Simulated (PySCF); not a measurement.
The aim was a calculation of H$_{6}$BP, charge +1, doublet, geometry from GFN2-xTB (a state made from the parent by changing its charge; the spin is typed, not shown lowest) with M062X/6-311G** run with PySCF.

Here is a job for PySCF.
```python
from pyscf import gto, scf, dft

mol = gto.M(
    atom='''
B 
H  1 1.198516
H  1 1.194943 2 96.510851
H  1 1.194943 3 128.231242 2 103.603376
P  1 1.899031 4 106.183266 2 129.664170
H  5 1.378782 1 115.706427 4 -171.320398
H  5 1.376935 6 102.113526 1 126.256665
H  5 1.378782 7 102.113526 6 -107.174164
''',
    basis='6-311g**',
    charge=1,
    spin=1,
    verbose=3,
)

mf = dft.UKS(mol)
mf.xc = 'm02x'
mf.kernel()
```

Output, abridged:

```
Traceback (most recent call last):
  File "input.py", line 22, in <module>
  File "<string>", line 2, in kernel
  File "site-packages/pyscf/scf/hf.py", line 2089, in scf
  File "site-packages/pyscf/dft/uks.py", line 184, in dump_flags
  File "site-packages/pyscf/dft/rks.py", line 371, in dump_flags
  File "site-packages/pyscf/dft/rks.py", line 403, in do_nlc
  File "site-packages/pyscf/dft/libxc.py", line 364, in is_nlc
  File "site-packages/pyscf/dft/libxc.py", line 1435, in _get_xc
  File "site-packages/pyscf/dft/libxc.py", line 1426, in _get_system_xc
  File "site-packages/pyscf/dft/libxc.py", line 1279, in __init__
  File "site-packages/pyscf/dft/libxc.py", line 686, in parse_xc
  File "site-packages/pyscf/dft/libxc.py", line 637, in parse_token
KeyError: "LibXCFunctional: name 'M02X' not found."
```

Diagnose this run.

The functional is misspelt as m02x. The run stops with an error: `KeyError: "LibXCFunctional: name 'M02X' not found."`. Mend: type m062x.
```diff
 mf = dft.UKS(mol)
-mf.xc = 'm02x'
+mf.xc = 'm062x'
 mf.kernel()
```
The mended run converges to -369.37346 Eh.
